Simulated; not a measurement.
Q: All-electron atom: Cm2+ in [Rn] 5f8. Calculated with a radial shooting solver on a logarithmic mesh with Libxc functionals: Dirac Kohn-Sham, relativistic LDA (MacDonald-Vosko exchange, VWN5 correlation), spin-unpolarised, spherical densities, finite nucleus; open shells fill j = l - 1/2 first; Fermi nuclear charge, rms radius 5.8153 fm.

Spin-orbit splittings of the eigenvalues, e(l+1/2) - e(l-1/2), with zeta = 2 splitting/(2l+1) and mean radii in bohr:

shell  occ.  splitting (eV)  zeta (eV)  <r> j=l-1/2  <r> j=l+1/2
2p        6            4661       3107      0.04278      0.05350
3p        6            1087      725.0       0.1297       0.1490
3d       10           216.7      86.70       0.1280       0.1336
4p        6           290.1      193.4       0.2971       0.3346
4d       10           52.91      21.16       0.3293       0.3402
4f       14           14.35      4.101       0.3252       0.3305
5p        6               ?          ?       0.6367       0.7168
5d       10           10.87      4.349       0.7923       0.8205
5f        8           1.313     0.3751        1.256        1.301
6p        6           11.29      7.527        1.525        1.782

Estimate the 5p splitting.

A: 72.66 eV (zeta = 48.44 eV).

Time and hardware: the run behind this needed 0.21 s (wall time) on one thread (processor not recorded).
